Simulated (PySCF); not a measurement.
Isomers of C4H13FSSi2.

All values: PBE0/pcSseg-1 (PySCF) at GFN2-xTB geometries, gas phase, one conformer each.

Question: Rank by dipole moment, lowest first.
A. `[CH3:1][C@H:2]([SH:3])[CH2:4][SiH2:5][SiH2:6][CH2:7][F:8]` with C1–C2–S3–H -64°, C1–C2–C4–Si5 174°, C2–C4–Si5–Si6 44°, C4–Si5–Si6–C7 55°, Si5–Si6–C7–F8 -52°
B. `[CH3:1][C@@H:2]([CH2:3][SH:4])[Si@@H:5]([F:6])[CH2:7][SiH3:8]` with C1–C2–C3–S4 -63°, C2–C3–S4–H -61°, C1–C2–Si5–F6 180°, C2–Si5–C7–Si8 179°
C. `[CH3:1][C:2]([CH3:3])([CH3:4])[Si@H:5]([F:6])[S:7][SiH3:8]` with C2–Si5–S7–Si8 158°
D. `[CH3:1][C:2]([CH3:3])([CH2:4][SH:5])[SiH2:6][SiH2:7][F:8]` with C1–C2–C4–S5 59°, C2–C4–S5–H 75°, C1–C2–Si6–Si7 56°, C2–Si6–Si7–F8 60°
E. `[CH3:1][C@@H:2]([CH2:3][SH:4])[Si@H:5]([F:6])[CH2:7][SiH3:8]` with C1–C2–C3–S4 67°, C2–C3–S4–H 83°, C1–C2–Si5–F6 -167°, C2–Si5–C7–Si8 167°
F. `[CH3:1][CH2:2][S:3][Si@@H:4]([CH2:5][F:6])[CH2:7][SiH3:8]` with C1–C2–S3–Si4 82°, C2–S3–Si4–C5 62°, S3–Si4–C5–F6 166°, S3–Si4–C7–Si8 -62°

Answer: C (0.69 D), A (1.19 D), B (1.60 D), F (1.77 D), E (2.40 D), D (2.73 D).

Question: Rank by the lowest IAO charge on any atom, lowest value first.
A. `[CH3:1][C:2]([CH3:3])([CH3:4])[Si@H:5]([F:6])[S:7][SiH3:8]` with C2–Si5–S7–Si8 158°
B. `[CH3:1][S:2][SiH2:3][CH2:4][SiH2:5][C@@H:6]([CH3:7])[F:8]` with C1–S2–Si3–C4 -179°, S2–Si3–C4–Si5 164°, Si3–C4–Si5–C6 51°, C4–Si5–C6–C7 176°
C. `[CH3:1][C@@H:2]([CH2:3][SH:4])[Si@@H:5]([F:6])[CH2:7][SiH3:8]` with C1–C2–C3–S4 -63°, C2–C3–S4–H -61°, C1–C2–Si5–F6 180°, C2–Si5–C7–Si8 179°
D. `[CH3:1][C@H:2]([SH:3])[CH2:4][SiH2:5][SiH2:6][CH2:7][F:8]` with C1–C2–S3–H -64°, C1–C2–C4–Si5 174°, C2–C4–Si5–Si6 44°, C4–Si5–Si6–C7 55°, Si5–Si6–C7–F8 -52°
E. `[CH3:1][CH2:2][Si@H:3]([CH2:4][F:5])[S:6][CH2:7][SiH3:8]` with C1–C2–Si3–C4 58°, C2–Si3–C4–F5 54°, C2–Si3–S6–C7 -60°, Si3–S6–C7–Si8 -177°

Answer: C (-0.852 e), B (-0.825 e), E (-0.612 e), A (-0.539 e), D (-0.520 e).

Question: Rank by HOMO–LUMO gap, highest first.
A. `[CH3:1][C:2]([CH3:3])([CH3:4])[Si@H:5]([F:6])[S:7][SiH3:8]` with C2–Si5–S7–Si8 158°
B. `[CH3:1][C:2]([CH3:3])([CH2:4][SH:5])[SiH2:6][SiH2:7][F:8]` with C1–C2–C4–S5 59°, C2–C4–S5–H 75°, C1–C2–Si6–Si7 56°, C2–Si6–Si7–F8 60°
C. `[CH3:1][C@H:2]([SH:3])[CH2:4][SiH2:5][SiH2:6][CH2:7][F:8]` with C1–C2–S3–H -64°, C1–C2–C4–Si5 174°, C2–C4–Si5–Si6 44°, C4–Si5–Si6–C7 55°, Si5–Si6–C7–F8 -52°
D. `[CH3:1][CH2:2][S:3][Si@@H:4]([CH2:5][F:6])[CH2:7][SiH3:8]` with C1–C2–S3–Si4 82°, C2–S3–Si4–C5 62°, S3–Si4–C5–F6 166°, S3–Si4–C7–Si8 -62°
E. `[CH3:1][C@@H:2]([CH2:3][SH:4])[Si@H:5]([F:6])[CH2:7][SiH3:8]` with C1–C2–C3–S4 67°, C2–C3–S4–H 83°, C1–C2–Si5–F6 -167°, C2–Si5–C7–Si8 167°

Answer: A (7.42 eV), E (7.24 eV), D (6.93 eV), C (6.77 eV), B (6.06 eV).

All values together:

| SMILES | μ (D) | HOMO (eV) | LUMO (eV) | lowest IAO charge (e) | highest IAO charge (e) | lowest Hirshfeld charge (e) | highest Hirshfeld charge (e) |
| --- | --- | --- | --- | --- | --- | --- | --- |
| CS[Si@@H](F)C[C@H](C)[SiH3] | 1.09 | -7.02 | 0.17 | -0.554 (C) | +1.107 (Si) | -0.202 (F) | +0.403 (Si) |
| C[C@@H](CS)[Si@H](F)C[SiH3] | 2.40 | -6.88 | 0.36 | -0.848 (C) | +1.187 (Si) | -0.250 (C) | +0.424 (Si) |
| CC(C)(C)[Si@H](F)S[SiH3] | 0.69 | -7.46 | -0.04 | -0.539 (F) | +1.099 (Si) | -0.198 (F) | +0.402 (Si) |
| CC[Si@H](CF)SC[SiH3] | 1.82 | -6.96 | -0.02 | -0.612 (C) | +0.827 (Si) | -0.158 (C) | +0.336 (Si) |
| CS[Si@@H](F)C[C@@H](C)[SiH3] | 0.97 | -7.06 | -0.07 | -0.553 (C) | +1.112 (Si) | -0.207 (F) | +0.406 (Si) |
| CS[SiH2]C[SiH2][C@@H](C)F | 1.80 | -6.58 | 0.34 | -0.825 (C) | +0.752 (Si) | -0.245 (C) | +0.336 (Si) |
| C[C@@H](CS)[Si@@H](F)C[SiH3] | 1.60 | -6.86 | 0.30 | -0.852 (C) | +1.201 (Si) | -0.249 (C) | +0.438 (Si) |
| CC(C)(CS)[SiH2][SiH2]F | 2.73 | -6.88 | -0.82 | -0.549 (F) | +0.806 (Si) | -0.210 (F) | +0.341 (Si) |
| C[C@H](S)C[SiH2][SiH2]CF | 1.19 | -6.86 | -0.09 | -0.520 (C) | +0.444 (Si) | -0.161 (C) | +0.238 (Si) |
| CCS[Si@@H](CF)C[SiH3] | 1.77 | -6.90 | 0.03 | -0.820 (C) | +0.827 (Si) | -0.244 (C) | +0.332 (Si) |

Conformers: `[CH3:1][S:2][Si@@H:3]([F:4])[CH2:5][C@H:6]([CH3:7])[SiH3:8]` with C1–S2–Si3–F4 46°, S2–Si3–C5–C6 -168°, Si3–C5–C6–C7 -67°; `[CH3:1][C@@H:2]([CH2:3][SH:4])[Si@H:5]([F:6])[CH2:7][SiH3:8]` with C1–C2–C3–S4 67°, C2–C3–S4–H 83°, C1–C2–Si5–F6 -167°, C2–Si5–C7–Si8 167°; `[CH3:1][C:2]([CH3:3])([CH3:4])[Si@H:5]([F:6])[S:7][SiH3:8]` with C2–Si5–S7–Si8 158°; `[CH3:1][CH2:2][Si@H:3]([CH2:4][F:5])[S:6][CH2:7][SiH3:8]` with C1–C2–Si3–C4 58°, C2–Si3–C4–F5 54°, C2–Si3–S6–C7 -60°, Si3–S6–C7–Si8 -177°; `[CH3:1][S:2][Si@@H:3]([F:4])[CH2:5][C@@H:6]([CH3:7])[SiH3:8]` with C1–S2–Si3–F4 42°, S2–Si3–C5–C6 46°, Si3–C5–C6–C7 64°; `[CH3:1][S:2][SiH2:3][CH2:4][SiH2:5][C@@H:6]([CH3:7])[F:8]` with C1–S2–Si3–C4 -179°, S2–Si3–C4–Si5 164°, Si3–C4–Si5–C6 51°, C4–Si5–C6–C7 176°; `[CH3:1][C@@H:2]([CH2:3][SH:4])[Si@@H:5]([F:6])[CH2:7][SiH3:8]` with C1–C2–C3–S4 -63°, C2–C3–S4–H -61°, C1–C2–Si5–F6 180°, C2–Si5–C7–Si8 179°; `[CH3:1][C:2]([CH3:3])([CH2:4][SH:5])[SiH2:6][SiH2:7][F:8]` with C1–C2–C4–S5 59°, C2–C4–S5–H 75°, C1–C2–Si6–Si7 56°, C2–Si6–Si7–F8 60°; `[CH3:1][C@H:2]([SH:3])[CH2:4][SiH2:5][SiH2:6][CH2:7][F:8]` with C1–C2–S3–H -64°, C1–C2–C4–Si5 174°, C2–C4–Si5–Si6 44°, C4–Si5–Si6–C7 55°, Si5–Si6–C7–F8 -52°; `[CH3:1][CH2:2][S:3][Si@@H:4]([CH2:5][F:6])[CH2:7][SiH3:8]` with C1–C2–S3–Si4 82°, C2–S3–Si4–C5 62°, S3–Si4–C5–F6 166°, S3–Si4–C7–Si8 -62°.

Timing: 10 timed runs behind this (PBE0/pcSseg-1 NMR shielding; inputs of 21 atoms) needed 34 s to 2.7 min of wall time each (median 2 min), on one thread of various Arm Neoverse and Intel Xeon processors. The hosts were shared with other jobs.
